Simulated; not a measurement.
Q: Coulomb parameter of the 4d shell of the niobium ion Nb3+ in the model configuration [Kr] 4d1 5s1, as a second difference U = [E(n + 0.5) + E(n - 0.5) - 2 E(n)] / (0.5)^2 with all orbitals relaxed. "Bare": the charge of the atom changes with n. "Screened": the 5s shell takes up the change at fixed total charge, which measures U(4d,4d) + U(5s,5s) - 2 U(4d,5s). All-electron calculation, Dirac Kohn-Sham, PBEsol, spin-unpolarised, spherical densities, finite nucleus; open shells are shared between the two j in proportion to 2j + 1; Fermi nuclear charge, rms radius 4.324 fm. Program: a radial shooting solver on a logarithmic mesh with Libxc functionals. Estimate both.

A: U(bare) = 12.561 eV, U(screened by 5s) = 1.333 eV.

Run times: 5 timed runs behind this needed 0.15 s of wall time each, on one thread of Arm Neoverse N1. The hosts were shared with other jobs.
